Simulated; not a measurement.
Mo4+, configuration [Ar] 3d10 4s2 4p5.75 4d2.25 (fractional occupations, a model configuration).

Calculated with a radial shooting solver on a logarithmic mesh with Libxc functionals: scalar-relativistic Kohn-Sham, SCAN, spin-polarised, spherical densities, finite nucleus; open shells are filled with parallel spins first (spin-orbit coupling, left out, can overturn this in heavy ions); meta-GGA in the generalised Kohn-Sham scheme; Fermi nuclear charge, rms radius 4.4091 fm.

Energy parts (hartree):
| part | energy |
|---|---|
| total | -4045.93324 |
| kinetic | 4171.98335 |
| electron-nucleus | -9681.90444 |
| Hartree | 1586.81508 |
| exchange-correlation | -122.82723 |

Orbitals (lengths in bohr, moments of r in powers of bohr; r(90%) holds 90 % of the orbital's charge):
orbital  occ.  eigenvalue (hartree)  r(90%)
1s up       1             -731.8858  0.0630
1s down     1             -731.8841  0.0630
2s up       1             -105.4455   0.237
2s down     1             -105.4292   0.237
2p up       3             -94.34503   0.218
2p down     3             -94.33149   0.218
3s up       1             -19.66216   0.631
3s down     1             -19.65425   0.631
3p up       3             -15.98802   0.649
3p down     3             -15.97781   0.649
3d up       5             -10.04617   0.663
3d down     5             -10.02878   0.662
4s up       1              -4.22311    1.58
4s down     1              -4.12275    1.57
4p up       3              -3.21491    1.75
4p down  2.75              -3.10616    1.74
4d up    2.25              -1.74824    2.28

The highest occupied level is 4d up at -47.572 eV. The electron density at the nucleus is 9.262e+04 e/bohr^3 (large components only). Summed over all electrons, <r^2> = 21.80 bohr^2, which gives a Langevin (diamagnetic) susceptibility term of -17.3 x 10^-6 cm^3/mol.

Empty levels of this run are not shown, since the potential may be unsettled where no density lies.

Run time: the run behind this took 0.19 s (wall time) on one thread of Arm Neoverse V2. The host was shared with other jobs.
